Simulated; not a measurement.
Isolated molecules relaxed with PBE0-D4/def2-TZVP; ΔE leaves out vibrations. CCSD(T)/CBS adds triple-zeta CCSD(T) − MP2 to the extrapolated MP2 energy (def2 sets, frozen cores). This one scheme is used for every species. def2 core potentials past Kr. For Sb outer-core shells are correlated without core-valence functions, which leaves a few kJ/mol of doubt a bond. One conformer a species, not always the lowest.

Reaction (formal hydrolysis of the Sb–N bond): `O=C[NH][SbH2]` + H₂O → `[OH][SbH2]` + `NC=O`

```csv
species,CCSD(T)/CBS(def2) energy (Eh)
`O=C[NH][SbH2]`,-410.33905
H₂O,-76.37941
`[OH][SbH2]`,-316.98030
`NC=O`,-169.73435
```

Q: Work out ΔE.

A: ΔE = (-316.98030) + (-169.73435) − (-410.33905) − (-76.37941) = 0.00381 Eh = +0.10 eV.

Q: What do rigid-rotor, harmonic-oscillator terms from PBE0-D4/def2-TZVP frequencies (298.15 K, 1 bar) make of the CCSD(T)/CBS value? (An estimate is asked.)

A: Computed: ΔZPE = +0.04 eV, ΔH = +0.12 eV, ΔS = 20 J/(mol·K), ΔG = +0.06 eV.

Largest T1 diagnostic among the species: 0.017.

From BLYP to BHLYP (50 % exact exchange), in def2-TZVPP and without D4, ΔE moves by +0.04 eV. In def2-TZVPP, CCSD(T) changes the Hartree–Fock value by +0.19 eV (the triples alone add +0.03 eV) and MP2 changes it by +0.21 eV. The D4 term adds +0.09 eV with B3LYP and +0.05 eV with PBE0; it sums over pairs of atoms, weighted by their polarisabilities, and B3LYP, whose exchange is more repulsive, gets the larger term.

B3LYP here is the variant with VWN-RPA as its local correlation; programs differ in this.

Wall times of runs on species here (3 to 8 atoms): PBE0-D4/def2-TZVPP single point (4 runs), 0.2 to 2.8 s each; PBE0-D4/def2-TZVP relaxation (4 runs), 0.8 to 33 s each; CCSD(T)/def2-TZVPP single point (4 runs), 0.3 s to 2.1 min each; PBE0-D4/def2-TZVP vibrational analysis (4 runs), 0.8 s to 1.9 min each. They ran on 2 to 4 threads of various AMD EPYC and Arm Neoverse processors (where recorded). Some hosts were shared with other jobs. The program was a development build.
